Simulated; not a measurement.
All-electron atom: neutral bohrium in [Rn] 5f14 6d5 7s2. Calculated with a radial shooting solver on a logarithmic mesh with Libxc functionals: Dirac Kohn-Sham, PBE, spin-unpolarised, spherical densities, finite nucleus; open shells fill j = l - 1/2 first; Fermi nuclear charge, rms radius 5.97 fm (estimated from 0.836 A^(1/3) + 0.57 fm).

Unscreened Slater integrals over Kohn-Sham orbitals (hartree). Large and small components are both included.

integral            value
F0(6d5/2,6d5/2)   0.38799
F2(6d5/2,6d5/2)   0.19640
F4(6d5/2,6d5/2)   0.12781
F0(6d5/2,6d3/2)   0.40678
F2(6d5/2,6d3/2)   0.20622
G2(6d5/2,6d3/2)   0.20513
G4(6d5/2,6d3/2)   0.13403
F0(6d5/2,7s1/2)   0.33787
G2(6d5/2,7s1/2)   0.13686
F0(6d5/2,5f7/2)   0.50513
F2(6d5/2,5f7/2)   0.13283
F4(6d5/2,5f7/2)  0.063628
G1(6d5/2,5f7/2)  0.049747
G3(6d5/2,5f7/2)  0.041646
G5(6d5/2,5f7/2)  0.032662
F0(6d3/2,6d3/2)   0.42841
F2(6d3/2,6d3/2)   0.21969
F0(6d3/2,7s1/2)   0.34893
G2(6d3/2,7s1/2)   0.12572
F0(6d3/2,5f7/2)   0.54893
F2(6d3/2,5f7/2)   0.15839
G3(6d3/2,5f7/2)  0.054362
G5(6d3/2,5f7/2)  0.042281
F0(7s1/2,7s1/2)   0.30980
F0(7s1/2,5f7/2)   0.39820
G3(7s1/2,5f7/2)  0.016213
F0(5f7/2,5f7/2)    1.0724
F2(5f7/2,5f7/2)   0.54053
F4(5f7/2,5f7/2)   0.35738
F6(5f7/2,5f7/2)   0.26432

The run behind this took 0.2 s of wall time on one thread (processor not recorded).
